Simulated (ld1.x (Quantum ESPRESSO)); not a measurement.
**cerium: excitation energies, all-electron against PAW**

| Quantity | Value |
| --- | --- |
| Element | Ce |
| Generator | ld1.x (Quantum ESPRESSO) 7.5 |
| Type | PAW |
| Functional | PBEsol |
| Relativity | scalar-relativistic |
| Frozen core | [Kr] 4d10 4f1 |
| Valence charge | 11 |
| Reference configuration | 5s2 5p6 5d1.5 6s1.5 6p0 |
| Partial waves | 5s (bound): rcut 2.30, rcutus 2.80 bohr; 6s (bound): rcut 2.30, rcutus 2.80 bohr; 5p (bound): rcut 2.75, rcutus 3.10 bohr; 6p (bound, empty): rcut 2.75, rcutus 3.10 bohr; 5d (bound): rcut 2.70, rcutus 3.55 bohr; 5d channel at 4.15 Ry: rcut 2.70, rcutus 3.55 bohr |
| Local potential | all-electron potential smoothed inside 2.95 bohr (lloc = -1) |
| Core correction | Bessel-smoothed model core, default radius (core density twice the valence density) |
| Augmentation charge | BESSEL, radius 1.85 bohr |

Energies are relative to the spin-unpolarised reference configuration 5s2 5p6 5d1.5 6s1.5 6p0; without spin polarisation the order of configurations can differ from experiment. Not all tests gave a result: test run stopped at test 7 of 7 (negative rho).

Its overlap operator is not positive definite in a basis up to 400 Ry (lowest eigenvalue p -4.45), so the file is unfit for use: the generalised eigenproblem breaks down once the basis is large enough, and its test numbers describe a broken file.

```json
{"valence configuration": "5s2 5p6 5d1 6s2 6p0", "charge": "0", "ΔE all-electron (eV)": "-0.403", "error AE − PS (meV)": "+0.4"}
{"valence configuration": "5s2 5p6 5d1 6s1 6p0", "charge": "+1", "ΔE all-electron (eV)": "5.700", "error AE − PS (meV)": "-4.6"}
{"valence configuration": "5s2 5p6 5d1 6s0 6p0", "charge": "+2", "ΔE all-electron (eV)": "16.737", "error AE − PS (meV)": "-13"}
{"valence configuration": "5s2 5p6 5d1 6s1 6p1", "charge": "0", "ΔE all-electron (eV)": "2.077", "error AE − PS (meV)": "+161"}
{"valence configuration": "5s2 5p6 5d1 6s1.5 6p0", "charge": "+0.5", "ΔE all-electron (eV)": "2.054", "error AE − PS (meV)": "-1.4"}
{"valence configuration": "5s1 5p6 5d1 6s2 6p0", "charge": "+1", "ΔE all-electron (eV)": "45.367", "error AE − PS (meV)": "-1891"}
```

Levels in the configuration 5s2 5p6 5d1 6s1.5 6p0:

```json
{"level": "5s", "all-electron (eV)": "-43.442", "pseudo (eV)": "-43.477"}
{"level": "5p", "all-electron (eV)": "-26.050", "pseudo (eV)": "-26.073"}
{"level": "5d", "all-electron (eV)": "-5.724", "pseudo (eV)": "-5.732"}
{"level": "6s", "all-electron (eV)": "-6.084", "pseudo (eV)": "-6.088"}
```

The ghost test of this file was not conclusive.

Run time: the calculation behind this took 2.9 s (wall time) on one thread (processor not recorded).
